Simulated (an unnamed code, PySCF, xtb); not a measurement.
Constitutional and geometric isomers with formula CH7NSi2. Isolated molecules, 0 K electronic values unless said otherwise. One relaxed conformer stands for each flexible species; it need not be the lowest. Strings in code marks are SMILES.

Quantity: electronic energy of isomers of CH7NSi2 relative to `C/[SiH]=[SiH]\N`, in kJ/mol. The restricted reference of `C/[SiH]=[SiH]/N`, `C/[SiH]=[SiH]\N`, `C=[Si](N)[SiH3]` and `[H]/N=C\[SiH2][SiH3]` is unstable towards unrestricted orbitals.

Level 1: frozen-core CCSD(T)/cc-pVTZ // PBE-D3(BJ)/def2-TZVP (unnamed code)
Level 2: PBE-D3(BJ)/def2-TZVP (PySCF)
Level 3: frozen-core MP2/cc-pVTZ // PBE-D3(BJ)/def2-TZVP (unnamed code)
Level 4: GFN2-xTB (xtb)

```json
[
 {"species": "`[H]/N=C\\[SiH2][SiH3]` (N–C–Si–Si torsion 111°)", "level 1": "49.1", "level 2": "63.9", "level 3": "56.9", "level 4": "7.51"},
 {"species": "`C=[Si](N)[SiH3]`", "level 1": "5.69", "level 2": "12.63", "level 3": "-1.05", "level 4": "-3.05"},
 {"species": "`[SiH3]/C=N\\[SiH3]`", "level 1": "36.71", "level 2": "57.4", "level 3": "36.07", "level 4": "-119.1"},
 {"species": "`[SiH3]/C=N/[SiH3]`", "level 1": "25.01", "level 2": "50.8", "level 3": "23.68", "level 4": "-117.0"},
 {"species": "`C=N[SiH2][SiH3]` (C–N–Si–Si torsion 114°)", "level 1": "8.88", "level 2": "27.88", "level 3": "11.70", "level 4": "-85.1"},
 {"species": "`C/[SiH]=[SiH]/N`", "level 1": "0.61", "level 2": "1.26", "level 3": "0.99", "level 4": "-6.50"}
]
```
